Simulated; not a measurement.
Species: Db. Configuration: [Rn] 5f14 6d3 7s2 (the NIST ground configuration). Method: scalar-relativistic Kohn-Sham, HCTH/407, spin-polarised, spherical densities, finite nucleus; open shells are filled with parallel spins first (spin-orbit coupling, left out, can overturn this in heavy ions); Fermi nuclear charge, rms radius 5.96 fm (estimated from 0.836 A^(1/3) + 0.57 fm); computed with a radial shooting solver on a logarithmic mesh with Libxc functionals.

Normalised radial functions P(r) = r R(r), r in bohr:

| r | 6d down |
|---|---|
| 0.002013 | 0.0001 |
| 0.002362 | 0.0001 |
| 0.002772 | 0.0002 |
| 0.003253 | 0.0003 |
| 0.003817 | 0.0004 |
| 0.00448 | 0.0006 |
| 0.005257 | 0.0010 |
| 0.00612 | 0.0014 |
| 0.007182 | 0.0022 |
| 0.008428 | 0.0032 |
| 0.00989 | 0.0048 |
| 0.01161 | 0.0070 |
| 0.01362 | 0.0102 |
| 0.01598 | 0.0148 |
| 0.01876 | 0.0210 |
| 0.02201 | 0.0295 |
| 0.02583 | 0.0407 |
| 0.03031 | 0.0548 |
| 0.03557 | 0.0718 |
| 0.04174 | 0.0910 |
| 0.04899 | 0.1105 |
| 0.05749 | 0.1274 |
| 0.06746 | 0.1371 |
| 0.07917 | 0.1339 |
| 0.0929 | 0.1123 |
| 0.109 | 0.0687 |
| 0.1279 | 0.0047 |
| 0.1501 | -0.0709 |
| 0.1762 | -0.1411 |
| 0.2068 | -0.1837 |
| 0.2426 | -0.1779 |
| 0.2847 | -0.1137 |
| 0.3341 | -0.0001 |
| 0.3921 | 0.1330 |
| 0.4601 | 0.2419 |
| 0.54 | 0.2843 |
| 0.6337 | 0.2368 |
| 0.7436 | 0.1046 |
| 0.8727 | -0.0819 |
| 1.016 | -0.2713 |
| 1.192 | -0.4464 |
| 1.399 | -0.5705 |
| 1.642 | -0.6324 |
| 1.927 | -0.6363 |
| 2.261 | -0.5981 |
| 2.653 | -0.5361 |
| 3.114 | -0.4627 |
| 3.654 | -0.3839 |
| 4.288 | -0.3084 |
| 5.032 | -0.2444 |
| 5.905 | -0.1885 |
| 6.929 | -0.1322 |
| 8.132 | -0.0798 |
| 9.543 | -0.0424 |
| 11.2 | -0.0204 |

6d down (empty): eigenvalue -1.764 eV, 3 radial nodes at r = 0.129, 0.334, 0.816 bohr, <r> = 2.81 bohr, 90 % of the charge inside 4.84 bohr.

The run behind this needed 0.4 s of wall time on one thread (processor not recorded).
